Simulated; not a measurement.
Results of a calculation; reference values are marked as such.
Species: Lr9+. Configuration: [Rn] 5f8.

Level of theory: non-relativistic Kohn-Sham, TPSS, spin-polarised, spherical densities, point nucleus; open shells are filled with parallel spins first (spin-orbit coupling, left out, can overturn this in heavy ions); meta-GGA in the generalised Kohn-Sham scheme; relativity is left out, which matters for an element this heavy (a radial shooting solver on a logarithmic mesh with Libxc functionals).

Energy parts (hartree):
total: -33537.3382
kinetic: 33531.6643
electron-nucleus: -79036.2645
Hartree: 12484.5550
exchange-correlation: -517.2930

Orbitals (lengths in bohr, moments of r in powers of bohr; r(90%) holds 90 % of the orbital's charge):
orbital  occ.  eigenvalue (hartree)  r(90%)      <r^2>
1s up       1             -4675.722  0.0261  0.0002873
1s down     1             -4675.722  0.0261  0.0002873
2s up       1             -834.4744  0.0935   0.004375
2s down     1             -834.4712  0.0935   0.004374
2p up       3             -810.4267  0.0829   0.003203
2p down     3             -810.4248  0.0829   0.003203
3s up       1             -222.6289   0.219    0.02590
3s down     1             -222.5653   0.219    0.02590
3p up       3             -210.6040   0.212    0.02350
3p down     3             -210.5458   0.212    0.02350
3d up       5             -188.2096   0.189    0.01759
3d down     5             -188.1665   0.189    0.01759
4s up       1             -63.83919   0.447     0.1116
4s down     1             -63.82366   0.447     0.1116
4p up       3             -58.05979   0.449     0.1108
4p down     3             -58.04076   0.449     0.1107
4d up       5             -47.25578   0.448     0.1069
4d down     5             -47.22785   0.448     0.1068
4f up       7             -32.15066   0.435    0.09407
4f down     7             -32.09990   0.434    0.09400
5s up       1             -18.68865   0.878     0.4374
5s down     1             -18.50516   0.877     0.4363
5p up       3             -16.26297   0.910     0.4648
5p down     3             -16.07346   0.909     0.4638
5d up       5             -11.90886   0.989     0.5355
5d down     5             -11.71026   0.990     0.5356
5f up       7              -6.49739    1.21     0.7530
5f down     1              -6.30170    1.22     0.7650
6s up       1              -6.43002    1.75      1.750
6s down     1              -6.34315    1.76      1.782
6p up       3              -5.57915    1.87      1.984
6p down     3              -5.50755    1.89      2.022

The highest occupied level is 6p down at -149.87 eV. Summed over all electrons, <r^2> = 34.27 bohr^2, which gives a Langevin (diamagnetic) susceptibility term of -27.1 x 10^-6 cm^3/mol.

Run time: the run behind this took 0.27 s of wall time on one thread (processor not recorded).
